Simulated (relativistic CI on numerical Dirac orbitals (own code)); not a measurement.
# Sensitivity of the levels of Pa LVII to α and to the nuclear radius

Calculated at this level of theory: Dirac-Coulomb-Breit CI, orbitals from a KLI potential per configuration, derivatives by finite differences, unscaled Slater integrals, QED left out (own radial code, finite nucleus).

Configurations in the expansion (outside the closed core [Ar] 3d10): 4s2.4p5, 4s.4p6, 4s2.4p4.4d, 4s2.4p4.4f, 4s.4p5.4d, 4s.4p5.4f. Double excitations out of closed p, d and f shells are left out; levels of such configurations are missing from the list, as are those of other unlisted configurations, and high levels can miss mixing partners.

With x = (α/α₀)² − 1 an excitation energy changes as ω = ω₀ + qx; K = 2q/ω₀ is the relative enhancement. Terms are leading LS components, so labels can repeat. The field-shift factor is F = δν/δ⟨r²⟩ for the transition from the lowest level.

Lowest level 4s2.4p5 2P°_3/2.

```csv
Level,ω₀ (cm⁻¹),q (cm⁻¹),F (GHz/fm²)
4s2.4p4.4d 4D_3/2,1717341,113400,60.1
4s2.4p4.4d 4D_5/2,1752093,125400,59.5
4s2.4p4.4d 4P_1/2,1757895,126400,27.1
4s2.4p4.4d 2F_7/2,1769643,113000,57.2
4s2.4p4.4d 2D_3/2,1868404,122800,60.9
4s2.4p4.4d 2F_7/2,2195646,602600,89.3
4s2.4p4.4d 4F_9/2,2204620,600700,88.1
4s2.4p4.4d 2P_1/2,2256772,637500,-57.3
4s2.4p5 2P°_1/2,2304903,3.167e+06,-1430
4s2.4p4.4d 2D_5/2,2355937,606600,95.9
4s2.4p4.4d 2P_3/2,2422398,623800,86.4
4s2.4p4.4d 2D_5/2,2460432,629900,76.4
4s.4p6 2S_1/2,3607466,3.441e+06,-11000
4s2.4p4.4d 4D_1/2,3967586,3.288e+06,-1430
4s2.4p4.4d 4F_3/2,4024212,3.289e+06,-1360
4s2.4p4.4d 4F_5/2,4061834,3.279e+06,-1360
4s2.4p4.4d 2G_7/2,4072690,3.277e+06,-1360
4s2.4p4.4f 2F°_5/2,4263713,663000,-44.7
4s2.4p4.4d 2D_5/2,4266084,3.266e+06,-1340
4s2.4p4.4d 2P_3/2,4274665,3.281e+06,-1340
4s2.4p4.4f 2D°_3/2,4285343,661800,-29.9
4s2.4p4.4d 2P_1/2,4293863,3.302e+06,-2490
4s2.4p4.4f 4F°_7/2,4301612,658600,41.5
```

At this charge energies of transitions that change n are usually good to better than 1 %, and those within a shell (Δn = 0) to a few per cent.

Which transition from the lowest level has the largest |K|?

4s2.4p5 2P°_1/2 at 2304903 cm⁻¹, K = 2.75.
